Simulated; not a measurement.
Values are calculated unless marked as measured or tabulated.
All-electron atom: Ne in [Ne]. Level of theory: scalar-relativistic Kohn-Sham, r2SCAN, spin-unpolarised, spherical densities, finite nucleus; meta-GGA in the generalised Kohn-Sham scheme; Fermi nuclear charge, rms radius 3.0055 fm (a radial shooting solver on a logarithmic mesh with Libxc functionals).

Normalised radial functions P(r) = r R(r), r in bohr:

r	1s
0.007642	0.4334
0.01044	0.5753
0.01438	0.7611
0.01964	0.9858
0.02705	1.2600
0.03696	1.5589
0.05049	1.8613
0.06953	2.1233
0.09498	2.2598
0.1308	2.1975
0.1787	1.8953
0.2461	1.3777
0.3362	0.8108
0.463	0.3512
0.6325	0.1065
0.8711	0.0184
1.19	0.0017
1.639	0.0001
2.239	0.0000
3.083	0.0000

1s: eigenvalue -837.82 eV, 0 radial nodes, <r> = 0.158 bohr, 90 % of the charge inside 0.282 bohr.

Timing: the calculation behind this took 0.06 s on one thread (processor not recorded).
